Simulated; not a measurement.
Results at the PBE0-D4/def2-TZVP geometry: HOMO energy (PBE/def2-TZVPP) -8.46 eV; LUMO energy (PBE/def2-TZVPP) -2.50 eV; HOMO–LUMO gap (ωB97M-V/def2-TZVPP) 13.04 eV.

Each molecule was computed in one conformer, which needn't be the lowest.

**Question.** Which molecule gave them?
A. `O=C=[N][Ge]([F])([F])[F]`
B. `C[N](C)[GeH3]`
C. `[OH][GeH3]`
D. `O=C=[N][GeH3]`

**Answer.** A. The others give `[OH][GeH3]`: -6.82, -0.77, 12.61; `O=C=[N][GeH3]`: -7.03, -0.89, 12.43; `C[N](C)[GeH3]`: -4.93, -0.22, 10.77.

Wall-clock times of runs on species here: PBE0-D4/def2-TZVP vibrational analysis (4 runs), 11 s to 3.4 min each. They ran on 2 to 4 threads of various AMD EPYC, Arm Neoverse and Intel Xeon processors. Shared hosts; development build.
